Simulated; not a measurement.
Species: Hg3+. Configuration: [Xe] 4f14 5d9.

Calculated with a radial shooting solver on a logarithmic mesh with Libxc functionals: scalar-relativistic Kohn-Sham, LDA (Slater exchange, Perdew-Wang correlation), spin-polarised, spherical densities, finite nucleus; open shells are filled with parallel spins first (spin-orbit coupling, left out, can overturn this in heavy ions); Fermi nuclear charge, rms radius 5.4648 fm.

Energy parts (eV):
total: -533474.58
kinetic: 598328.47
electron-nucleus: -1326276.58
Hartree: 204228.20
exchange-correlation: -9754.66

Orbitals (lengths in bohr, moments of r in powers of bohr):
| orbital | occ. | eigenvalue (eV) | <1/r> |
|---|---|---|---|
| 1s up | 1 | -83104.33 | 97.45 |
| 1s down | 1 | -83104.33 | 97.45 |
| 2s up | 1 | -14759.98 | 22.87 |
| 2s down | 1 | -14759.90 | 22.87 |
| 2p up | 3 | -12742.87 | 20.28 |
| 2p down | 3 | -12742.80 | 20.28 |
| 3s up | 1 | -3528.724 | 8.476 |
| 3s down | 1 | -3528.680 | 8.476 |
| 3p up | 3 | -2945.639 | 7.717 |
| 3p down | 3 | -2945.592 | 7.717 |
| 3d up | 5 | -2329.683 | 7.258 |
| 3d down | 5 | -2329.617 | 7.258 |
| 4s up | 1 | -802.1217 | 3.642 |
| 4s down | 1 | -802.0331 | 3.642 |
| 4p up | 3 | -610.7896 | 3.284 |
| 4p down | 3 | -610.7006 | 3.284 |
| 4d up | 5 | -383.3219 | 2.947 |
| 4d down | 5 | -383.2174 | 2.947 |
| 5s up | 1 | -153.0297 | 1.511 |
| 5s down | 1 | -152.5112 | 1.512 |
| 4f up | 7 | -130.9540 | 2.535 |
| 4f down | 7 | -130.8165 | 2.536 |
| 5p up | 3 | -101.1496 | 1.288 |
| 5p down | 3 | -100.5443 | 1.290 |
| 5d up | 5 | -43.0735 | 0.9409 |
| 5d down | 4 | -42.4384 | 0.9397 |
| 6s up | 0 | -34.7551 | 0.5784 |
| 6s down | 0 | -34.3732 | 0.5751 |
| 6p up | 0 | -24.4192 | 0.4700 |
| 6p down | 0 | -24.1702 | 0.4665 |

The highest occupied level is 5d down at -42.438 eV. The electron density at the nucleus is 2.49e+06 e/bohr^3 (large components only). Spin moment in Bohr magnetons: 1. For comparison, the ionisation energy in NIST's Atomic Spectra Database is 48.6 eV (measured). In exact Kohn-Sham theory the highest level is minus the ionisation energy, but local and semilocal functionals leave it too shallow, through self-interaction and a potential that decays too fast; potentials with the right tail come closer. Summed over all electrons, <r^2> = 37.58 bohr^2, which gives a Langevin (diamagnetic) susceptibility term of -29.8 x 10^-6 cm^3/mol. The spin density at the nucleus is -5.319 e/bohr^3 (1s -0.154, 2s -0.634, 3s -0.062, 4s 0.413, 5s -4.882).

Run on one thread of a shared host, so times are rough (Intel(R) Xeon(R) Platinum 8259CL CPU @ 2.50GHz): 0.41 s of CPU time, 0.41 s wall, 15 iterations on 2259 mesh points.
